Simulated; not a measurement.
Results of a calculation; reference values are marked as such.
Species: Ar2+. Configuration: [Ne] 3s2 3p3.75 4s0.25 (fractional occupations, a model configuration). Code: a radial shooting solver on a logarithmic mesh with Libxc functionals. Model: non-relativistic Kohn-Sham, BLYP, spin-polarised, spherical densities, point nucleus; open shells are filled with parallel spins first.

Unscreened Slater integrals over Kohn-Sham orbitals (eV). They are taken over the spin-up orbitals.

integral     value
F0(4s,4s)   7.0200
F0(4s,3p)   8.8180
G1(4s,3p)  0.77271
F0(4s,3s)   8.9167
G0(4s,3s)  0.53335
F0(4s,2p)   9.7786
G1(4s,2p)  0.29105
F0(3p,3p)   17.006
F2(3p,3p)   8.6111
F0(3p,3s)   17.725
G1(3p,3s)   11.824
F0(3p,2p)   23.096
F2(3p,2p)   4.2295
G0(3p,2p)   1.6994
G2(3p,2p)   1.7220
F0(3s,3s)   18.546
F0(3s,2p)   24.621
G1(3s,2p)   1.9462
F0(2p,2p)   66.167
F2(2p,2p)   30.796

Derived for the open shells (J is the average intra-shell exchange parameter used in DFT+U). 3p: J = F2/5 = 1.722 eV.

Cost: the calculation behind this took 0.15 s on one thread (processor not recorded).
